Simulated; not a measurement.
Reactions of `[CH3][Ge]([OH])([OH])[F]`.

Calculated with an electronic-structure code (gas phase, PBE0-D4/def2-TZVP geometries, no zero-point term in ΔE). CCSD(T)/CBS is the MP2 limit (def2-TZVPP, def2-QZVPP) plus CCSD(T) − MP2 in def2-TZVPP, frozen cores. This one scheme is used for every species. Elements past krypton have def2 core potentials. For Ge, In, Mo, Te outer-core shells are correlated without core-valence functions, which leaves a few kJ/mol of doubt a bond. Scalar relativity is left out up to krypton. One conformer a species, not always the lowest.

**Question.** Order these by ΔE at CCSD(T)/CBS, lowest first. (An estimate is asked.)
A. `[CH3][Ge]([OH])([OH])[F]` + `C[O][Mo](=[O])([Cl])([Cl])[Cl]` → `[CH3][Ge]([OH])([F])[Cl]` + `C[O][Mo](=[O])([OH])([Cl])[Cl]`
B. `[CH3][Ge]([OH])([OH])[F]` + `ClB1C=C1` → `[OH][Ge]([OH])([F])[Cl]` + `CB1C=C1`
C. `[CH3][Ge]([OH])([OH])[F]` + `CCC(O)(F)F` → `[CH3][Ge]([CH3])([OH])[F]` + `OCC(O)(F)F`
D. `[CH3][Ge]([OH])([OH])[F]` + `FC#[C][GeH3]` → `[CH3][Ge]([OH])([OH])[GeH3]` + `FC#CF`
E. `[CH3][Ge]([OH])([OH])[F]` + `[SiH3][CH2][InH2]` → `[OH][GeH]([OH])[F]` + `[CH3][InH][CH2][SiH3]`
F. `[CH3][Ge]([OH])([OH])[F]` + `CC1CCCCC1` → `CC1(C)CCCCC1` + `[OH][GeH]([OH])[F]`
G. `[CH3][Ge]([OH])([OH])[F]` + `NC[TeH]` → `CNC[TeH]` + `[OH][GeH]([OH])[F]`
H. `[CH3][Ge]([OH])([OH])[F]` + `CCOBF` → `[OH][Ge]([OH])([F])[F]` + `CBOCC`

**Answer.** A (-17.2 kJ/mol), B (+10.0 kJ/mol), E (+24.1 kJ/mol), F (+46.9 kJ/mol), G (+77.8 kJ/mol), H (+88.2 kJ/mol), C (+105.2 kJ/mol), D (+252.6 kJ/mol).

Largest T1 diagnostic: 0.025, for `C[O][Mo](=[O])([Cl])([Cl])[Cl]`.

Wall times of runs on species here (4 to 24 atoms): PBE0-D4/def2-TZVPP single point (23 runs), 0.95 to 20 s each on 2 to 5 threads, plus one NVIDIA H100 GPU for 5 of the runs; PBE0-D4/def2-TZVP vibrational analysis (16 runs), 19 s to 5 min each on 2 to 4 threads, plus one NVIDIA H100 GPU for 4 of the runs. They ran on various AMD EPYC, Arm Neoverse and Intel Xeon processors (where recorded). Some hosts and some GPUs were shared, and the program was a development build.
